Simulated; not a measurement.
**A rate constant, worked out**

An elementary step of SiNH5O3, singlet (SiNH₅O₃ ([NH2][Si]([OH])([OH])[OH]) → SiH₂O₃ ([O][Si]([OH])[OH]) + NH₃ (still joined by a long Si–N bond); Si–N, O–H broken or loosened, N–H formed or tightened). The start structure is the reactant molecule, and the electronic barrier above it is 1.810 eV by CCSD(T) at an estimated basis limit (MP2 extrapolated from triple and quadruple zeta, plus CCSD(T) − MP2 in triple zeta). Basis: def2-TZVPP and def2-QZVPP; cores frozen in the correlated methods. Extrapolation: Hartree–Fock as exp(−7.88 √X), correlation as X^−2.97. Harmonic wavenumbers at PBE0-D4/def2-TZVP, in cm⁻¹:

Start: 130, 228, 245, 272, 310, 347, 363, 368, 409, 414, 768, 807, 839, 845, 857, 923, 991, 1006, 1580, 3621, 3716, 3926, 3930, 3932.

Saddle: 1349i, 158, 243, 272, 298, 348, 361, 379, 544, 741, 770, 801, 828, 852, 872, 980, 1169, 1463, 1552, 2005, 3549, 3648, 3915, 3927.

(1) Work out the transition-state-theory rate constant at 900 K from these numbers alone (harmonic vibrations; rotation, path degeneracy and anharmonicity left out), and the Wigner tunnelling factor. Use 1 cm⁻¹ = 1.2398 × 10⁻⁴ eV and k_B = 8.617 × 10⁻⁵ eV/K.

The T1 diagnostic stays at or below 0.013.

Results:

(1) Zero-point energies, half the sums: start 30827/2 cm⁻¹ = 1.9110 eV; saddle, real modes only, 29675/2 cm⁻¹ = 1.8396 eV.
Barrier with zero-point energy: 1.810 + 1.8396 − 1.9110 = 1.7386 eV.
k_BT = 0.07756 eV, so the barrier is 22.42 k_BT.
Vibrational partition functions from the zero-point level, ln q = −Σ ln(1 − exp(−hν/k_BT)): start 12.284, saddle 10.222.
k = (k_BT/h) exp(ln q‡ − ln q) exp(−E0/k_BT), with log₁₀(k_BT/h in s⁻¹) = 13.27: log₁₀ k = 13.27 + (-2.062 − 22.42)/2.3026 = 2.64, so k ≈ 4 × 10^(2) s⁻¹.
Wigner factor: 1 + (hν‡/k_BT)²/24 = 1 + (2.16)²/24 = 1.19. A change of 1 kcal/mol (0.043 eV) in the barrier would change k by a factor of 1.7 at this temperature.

Labels in which every atom is bracketed show which atoms are joined, not bond orders.

For scale, one of the runs: CCSD(T)/def2-TZVPP, 236 basis functions, launched by `dft run in.yaml --threads 4 --pin off --events-out ev --progress --plain --max-ram 9574MiB`. The run took 2.1 min on 4 CPU threads of an Arm Neoverse V2 (shared host), with 4.5 GiB of host memory at its peak.
